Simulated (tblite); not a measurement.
Species: C₃H₁₀B₂N₂O₃.
SMILES with atom numbers: `[CH3:1]/[C:2](=[CH:3]/[O:4][B:5]([NH2:6])[NH2:7])[B:8]([OH:9])[OH:10]` (hydrogens: H11, H12, H13 on C1; H14 on C3; H15, H16 on N6; H17, H18 on N7; H19 on O9; H20 on O10)

Computed with GFN2-xTB (tblite), gas phase: L-BFGS steps from a force-field or distance-geometry start until the largest atomic force falls under 0.01 eV/Å.

Step 41: E = -875.2673 eV
```
atom  x, y, z in Å  |  force x, y, z in eV/Å
C1      2.1928   -1.5066   -0.8160   -0.085   0.079   0.045
C2      1.2427   -0.4005   -0.4046    0.075   0.193   0.166
C3     -0.0853   -0.5805   -0.4337    0.059  -0.145   0.072
O4     -0.9538    0.3004    0.0787    0.080   0.318   0.109
B5     -2.3238    0.2870    0.0119    0.090  -0.103   0.047
N6     -3.0452    1.0981    0.9699    0.159   0.108   0.041
N7     -3.0303   -0.4811   -0.9324   -0.093   0.026  -0.112
B8      1.8933    0.9220    0.1556    0.224   0.236  -0.075
O9      1.2000    2.0916    0.2079    0.259  -0.416  -0.171
O10     3.2198    0.9534    0.5343   -0.078  -0.148   0.051
H11     2.5257   -2.0240    0.0919   -0.124  -0.157  -0.251
H12     3.0930   -1.1182   -1.3035   -0.251   0.068   0.004
H13     1.7055   -2.1984   -1.5038    0.082  -0.063   0.226
H14    -0.5363   -1.5127   -0.7621    0.066  -0.163  -0.227
H15    -3.4912    0.6047    1.7187   -0.439  -0.167   0.000
H16    -2.4673    1.7990    1.4023    0.252   0.140   0.026
H17    -2.5700   -0.8096   -1.7612   -0.039  -0.163  -0.033
H18    -4.0225   -0.3708   -1.0479    0.070  -0.047   0.015
H19     1.7533    2.8430    0.4177    0.019   0.037   0.169
H20     3.6945    0.1137    0.5539   -0.326   0.365  -0.103
```

Step 42: E = -875.2876 eV
```
atom  x, y, z in Å  |  force x, y, z in eV/Å
C1      2.2043   -1.4844   -0.8500   -0.012   0.011   0.055
C2      1.2487   -0.3963   -0.4219   -0.187   0.117   0.042
C3     -0.0776   -0.5970   -0.4191   -0.102  -0.072   0.149
O4     -0.9412    0.2942    0.0914   -0.067   0.352   0.122
B5     -2.3147    0.2893    0.0200   -0.113  -0.110   0.154
N6     -3.0370    1.1371    0.9471   -0.190  -0.440   0.862
N7     -3.0322   -0.5184   -0.8984   -0.104   0.210  -0.042
B8      1.8962    0.9175    0.1412    0.219   0.224   0.065
O9      1.2193    2.0898    0.2322    0.065  -0.353  -0.300
O10     3.2109    0.9269    0.5397    0.152  -0.016   0.103
H11     2.5632   -1.9774    0.0604   -0.065  -0.238  -0.259
H12     3.0865   -1.0926   -1.3699   -0.296   0.072   0.061
H13     1.7065   -2.1893   -1.5127    0.079  -0.132   0.192
H14    -0.5550   -1.5357   -0.6976    0.261  -0.127  -0.287
H15    -3.6598    0.6635    1.6290    0.527   0.623  -0.946
H16    -2.4361    1.7831    1.4510   -0.128  -0.240  -0.072
H17    -2.5460   -0.8749   -1.7022   -0.123  -0.137  -0.044
H18    -4.0145   -0.3493   -1.0687    0.328  -0.128   0.069
H19     1.7822    2.8319    0.4393    0.078   0.099   0.219
H20     3.6910    0.0925    0.5669   -0.321   0.286  -0.140
```

Step 43: E = -875.3226 eV
```
atom  x, y, z in Å  |  force x, y, z in eV/Å
C1      2.1968   -1.4895   -0.8314   -0.005  -0.020   0.056
C2      1.2482   -0.3955   -0.4040   -0.129  -0.015  -0.022
C3     -0.0772   -0.5926   -0.4187   -0.114   0.114   0.128
O4     -0.9409    0.3057    0.0857   -0.081   0.156   0.040
B5     -2.3154    0.2874    0.0162   -0.117  -0.022   0.188
N6     -3.0377    1.1165    0.9649    0.153  -0.227   0.049
N7     -3.0353   -0.4965   -0.9159    0.294   0.094   0.049
B8      1.9019    0.9220    0.1406    0.116   0.001   0.038
O9      1.2194    2.0812    0.2146   -0.022   0.042  -0.215
O10     3.2118    0.9386    0.5344    0.170   0.205   0.127
H11     2.5457   -2.0077    0.0659   -0.021  -0.162  -0.139
H12     3.0783   -1.0939   -1.3417   -0.169   0.076   0.019
H13     1.7111   -2.1939   -1.4996   -0.032  -0.120   0.085
H14    -0.5447   -1.5237   -0.7305    0.171  -0.138  -0.210
H15    -3.5941    0.6383    1.6618   -0.083   0.181  -0.317
H16    -2.4467    1.7904    1.4247    0.104  -0.008   0.121
H17    -2.5578   -0.8473   -1.7255   -0.070  -0.165  -0.081
H18    -4.0173   -0.3659   -1.0594   -0.077  -0.023   0.020
H19     1.7699    2.8315    0.4373    0.010   0.027   0.166
H20     3.6790    0.1054    0.5582   -0.099   0.004  -0.102
```

Step 44: E = -875.3442 eV
```
atom  x, y, z in Å  |  force x, y, z in eV/Å
C1      2.1970   -1.4853   -0.8346   -0.054  -0.064   0.030
C2      1.2495   -0.3922   -0.4047   -0.123  -0.067  -0.026
C3     -0.0750   -0.5937   -0.4133   -0.157   0.127   0.090
O4     -0.9363    0.3115    0.0850   -0.113   0.062   0.023
B5     -2.3130    0.2851    0.0207   -0.080   0.017   0.183
N6     -3.0307    1.1150    0.9653    0.181  -0.150   0.029
N7     -3.0343   -0.4986   -0.9091    0.144   0.056  -0.030
B8      1.9049    0.9238    0.1394    0.055  -0.063   0.026
O9      1.2247    2.0805    0.2126   -0.069   0.201  -0.194
O10     3.2094    0.9398    0.5415    0.172   0.316   0.122
H11     2.5491   -2.0088    0.0557    0.029  -0.145  -0.059
H12     3.0704   -1.0896   -1.3537   -0.097   0.093   0.010
H13     1.7103   -2.1946   -1.4953   -0.074  -0.121   0.030
H14    -0.5419   -1.5286   -0.7250    0.197  -0.047  -0.164
H15    -3.6249    0.6512    1.6379   -0.074   0.193  -0.270
H16    -2.4400    1.7849    1.4326    0.047  -0.063   0.135
H17    -2.5541   -0.8610   -1.7126   -0.081  -0.151  -0.069
H18    -4.0178   -0.3626   -1.0634    0.091  -0.044   0.061
H19     1.7780    2.8267    0.4453   -0.026   0.012   0.152
H20     3.6695    0.1071    0.5533    0.032  -0.161  -0.078
```

Problem. Estimate the geometry and energy of step 45. (The exact step hangs on the optimiser's Hessian estimate; all steps are aligned on step 44, rigid shifts and turns removed.)

Solution. E = -875.3832 eV, largest force 1.343 eV/Å
```
atom  x, y, z in Å  |  force x, y, z in eV/Å
C1      2.2015   -1.4699   -0.8505   -0.154  -0.121  -0.063
C2      1.2502   -0.3855   -0.4081   -0.010  -0.153   0.008
C3     -0.0726   -0.5999   -0.3933   -0.201   0.141  -0.013
O4     -0.9228    0.3278    0.0857   -0.120  -0.239   0.003
B5     -2.3033    0.2761    0.0428   -0.039   0.020  -0.067
N6     -2.9996    1.1154    0.9631   -0.627  -0.329   0.713
N7     -3.0302   -0.5086   -0.8844    0.078  -0.099  -0.199
B8      1.9133    0.9272    0.1348   -0.117  -0.034   0.019
O9      1.2454    2.0878    0.2004   -0.162   0.326  -0.138
O10     3.2056    0.9431    0.5667    0.174   0.226   0.058
H11     2.5771   -2.0084    0.0170    0.137  -0.046   0.084
H12     3.0457   -1.0635   -1.4075   -0.057   0.043   0.068
H13     1.6988   -2.1897   -1.4832   -0.122  -0.156  -0.130
H14    -0.5378   -1.5503   -0.6969    0.282   0.255  -0.036
H15    -3.7683    0.7176    1.5336    0.853   0.711  -0.756
H16    -2.4109    1.7593    1.4726   -0.206  -0.230   0.160
H17    -2.5390   -0.9254   -1.6594   -0.170  -0.035   0.049
H18    -4.0086   -0.3523   -1.0766    0.286  -0.078   0.137
H19     1.8091    2.8084    0.4836   -0.055   0.077   0.112
H20     3.6413    0.1013    0.5372    0.230  -0.280  -0.007
```

The energy changes by -0.0390 eV. The first-order estimate −F·Δx gives -0.0875 eV and the mean of the old and new forces, exact on a quadratic surface, -0.0269 eV. The step makes an angle of 68° with the force vector and moves no atom by more than 0.189 Å.

The cost below is that of the whole relaxation. Hardware: one thread of an Arm Neoverse V2, no GPU, shared host with 32 logical CPUs at a one-minute load of 18. Cost: 0.96 s wall.
